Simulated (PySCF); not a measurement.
# Frontier orbitals and the lowest excitations

Compound: C₅H₆O₂S₂.
Cartesian coordinates in Å at the GFN2-xTB level; atoms count from 1:
```
atom  x, y, z in Å
C1    -2.2454    0.8116    0.5430
S2    -1.5365   -0.6071   -0.3356
O3    -2.0095   -0.5934   -1.6902
O4    -1.7371   -1.7911    0.4498
C5     0.2036   -0.2514   -0.3365
C6     1.1938   -0.9631    0.2649
C7     2.4667   -0.3891    0.0559
C8     2.4081    0.7417   -0.6964
S9     0.8017    1.1255   -1.1749
H10   -2.0191    1.7072   -0.0210
H11   -3.3160    0.6605    0.6005
H12   -1.8110    0.8419    1.5338
H13    1.0008   -1.8586    0.8256
H14    3.3789   -0.8007    0.4475
H15    3.2166    1.3741   -1.0052
```

Computed, not measured: TDDFT PBE0/def2-SVPD, vertical, gas phase, core orbitals frozen in the response (PySCF 2.14.0, density-fitted response routines).

Kohn–Sham orbitals with the atoms that hold most of them (Löwdin shares over 4%, at most four atoms; ? is withheld):

```tsv
orbital	ε (eV)	atoms
HOMO-3	-8.92	O4 43%, O3 39%, S2 7%
HOMO-2	-8.71	O3 30%, O4 25%, C1 15%, S2 13%
HOMO-1	-8.03	S9 43%, C6 21%, C7 15%, C5 9%
HOMO	-7.74	?
LUMO	?	?
LUMO+1	0.01	S9 62%, C8 10%, C5 10%, H15 5%
LUMO+2	0.35	S9 23%, S2 16%, C1 10%, C7 8%
```

Problem. Give the leading atoms of the LUMO.

Solution. S9 (bonded to 2 C) 20%; C8 (bonded to C, S and H) 20%; C5 (bonded to C and 2 S) 19%; C6 (bonded to 2 C and H) 15%. By element: carbon 54% or more, sulfur 20% or more.

Problem. Give the leading atoms of the HOMO.

Solution. C5 (bonded to C and 2 S) 26%; C8 (bonded to C, S and H) 26%; C7 (bonded to 2 C and H) 17%; C6 (bonded to 2 C and H) 10%.

Problem. What is the LUMO energy, and the HOMO–LUMO gap?

Solution. ε(LUMO) = -1.53 eV; the gap is 6.20 eV (0.2280 hartree).

Problem. The HOMO–LUMO gap is 6.20 eV. Where does the response calculation put the lowest singlet, and from which orbitals?

Solution. S1 is at 5.48 eV (f = 0.134), 0.73 eV below the gap, made of HOMO→LUMO (82%), HOMO-1→LUMO (11%). Without the coupling terms of the response equations the lowest excitation would equal the gap.

Problem. Give energy, strength and leading configuration of S1, S2, S3, S5 and S6, and follow the Löwdin shares of the leading atoms from the occupied to the empty orbital.

Solution. 
- S1 (5.48 eV, f 0.134), HOMO→LUMO (82%): C5 26% → 19%, C8 26% → 20%, S9 at most 11% → 20%
- S2 (5.73 eV, f 0.106), HOMO-1→LUMO (77%): S9 43% → 20%, C6 21% → 15%, C8 at most 10% → 20%
- S3 (5.97 eV, f 0.0076), HOMO-2→LUMO (97%): O3 30% → at most 15%, O4 25% → at most 15%, S9 at most 14% → 20%, C8 at most 14% → 20%
- S5 (6.34 eV, f 0.0039), HOMO→LUMO+1 (82%): C5 26% → 10%, C8 26% → 10%, S9 at most 11% → 62%
- S6 (6.44 eV, f 0.0012), HOMO-1→LUMO+1 (93%): S9 43% → 62%, C6 21% → at most 5%, C8 at most 10% → 10%

One conformer stands for the species.

Time and hardware: the TDDFT PBE0/def2-SVPD run behind this (15 atoms in its input) needed 67 s of wall time on one thread (processor not recorded).
